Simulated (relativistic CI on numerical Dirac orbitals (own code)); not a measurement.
## Am LXXXIV: computed level list

Calculated at this level of theory: Dirac-Coulomb-Breit CI, KLI orbitals optimised for each configuration, model QED (radiative potential, 1s self-energy scaled to tabulated hydrogen-like ionisation energies), unscaled Slater integrals (own radial code, finite nucleus).

CI space (outside the closed core [Ne]): 3s², 3s3p, 3p², 3s3d, 3d², 3p3d, 3p4s, 3d4s, 3s4s, 3s4p, 3s4d, 3s4f, 3s5s, 3s5p, 4s², 3s5d, 3s5f, 3s5g, 3s6s, 3s6p, 3s6d. Levels of other configurations are missing.

```
No.  Configuration  Term  J   E (Ry)    %  Next component (%)  Landé g
  1            3s²    ¹S  0    0.000   99                             
  2           3s3p   ³P°  0   15.708  100                             
  3           3s3p   ³P°  1   17.410   69              31 ¹P°    1.311
  4            3p²    ³P  0   37.166   67               32 ¹S         
  5           3s3p   ³P°  2  108.064  100                        1.474
  6           3s3p   ¹P°  1  111.851   69              31 ³P°    1.132
  7            3p²    ¹D  2  127.296   46               23 ³P    1.113
  8            3p²    ³P  1  127.973  100                        1.474
  9           3s3d    ³D  1  129.591  100                        0.482
 10           3s3d    ³D  2  131.640   51           19 3p² ¹D    1.112
 11           3p3d   ³F°  2  146.339   75              20 ¹D°    0.738
 12           3s3d    ³D  3  148.832  100                        1.309
 13           3p3d   ³D°  1  150.159   51              32 ¹P°    0.808
 14           3s3d    ¹D  2  150.535   65               33 ³D    1.038
 15           3p3d   ³P°  2  167.693   48              35 ³D°    1.266
 16           3p3d   ³F°  3  168.087   47              30 ¹F°    1.088
 17            3p²    ³P  2  220.975   66               34 ¹D    1.305
 18            3p²    ¹S  0  223.001   67               32 ³P         
 19           3p3d   ³D°  2  240.223   53              22 ¹D°    1.032
 20           3p3d   ³F°  3  241.188   51              38 ¹F°    1.054
 21           3p3d   ³P°  0  241.258  100                             
 22           3p3d   ³P°  1  241.265   56              38 ³D°    1.064
 23           3p3d   ³F°  4  258.310  100                        1.227
 24           3p3d   ³P°  2  259.466   44              44 ¹D°    1.202
 25            3d²    ³F  2  260.652   70               26 ¹D    0.762
 26           3p3d   ³D°  3  261.227   67              32 ¹F°    1.202
 27           3p3d   ¹P°  1  262.561   62              27 ³P°    1.061
 28            3d²    ³P  0  263.473   65               35 ¹S         
 29            3d²    ³F  3  279.472  100                        1.060
 30            3d²    ³P  2  280.653   50               26 ¹D    1.149
```

Energies count from the lowest computed level; ° marks odd parity.

The mean weight of the leading LS term, summed over parents, in these 30 levels is 71 %, and that of the leading jj configuration (from the same eigenvectors) 98 %, so the LS labels are nominal.

At this charge energies of transitions that change n are usually good to better than 1 %, and those within a shell (Δn = 0) to a few per cent.

LS names give the leading component of a level, which can be under half, so a name can repeat, a term be missing and a line seem to break the LS rules.

The calculation behind this took 1.3 s of wall time on one thread (processor not recorded).
